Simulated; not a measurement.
Polarisabilities and homonuclear dispersion coefficients (atomic units). Calculated with a radial shooting solver on a logarithmic mesh with Libxc functionals: scalar-relativistic Kohn-Sham, LDA (Slater exchange, Perdew-Wang correlation), spin-polarised, spherical densities, finite nucleus; open shells are filled with parallel spins first (spin-orbit coupling, left out, can overturn this in heavy ions); Fermi nuclear charge, rms radius of each element as measured or else 0.836 A^(1/3) + 0.57 fm. Response by self-consistent Sternheimer equations with the Hartree and adiabatic LDA kernel, the relativistic mass of each level held fixed and spin-orbit coupling left out. For heavy and open-shell atoms this level of theory can miss by tens of per cent. "Uncoupled" leaves out the induced potential. Quadrupole and octupole values are given only where no p, d or f shell is open.

| species | configuration | alpha1 (bohr^3) | alpha1, uncoupled | C6 | recommended alpha1 |
|---|---|---|---|---|---|
| Er | [Xe] 4f12 6s2 | 134.7 | 256.9 | 1885 | 150 +/- 10 |
| Sg2+ | [Rn] 5f14 6d3 7s1 | 21.18 | 34.84 | 178.4 | - |
| Xe+ | [Kr] 4d10 5s2 5p5 | 18.20 | 30.27 | 158.4 | - |
| W2+ | [Xe] 4f14 5d4 | 13.64 | 19.77 | 82.96 | - |

Recommended values: Schwerdtfeger and Nagle, table of static dipole polarisabilities (2023 update), measured or computed.

Time and hardware: 4 timed runs behind this needed 2.4 to 4.3 s of wall time each, on one thread (processor not recorded).
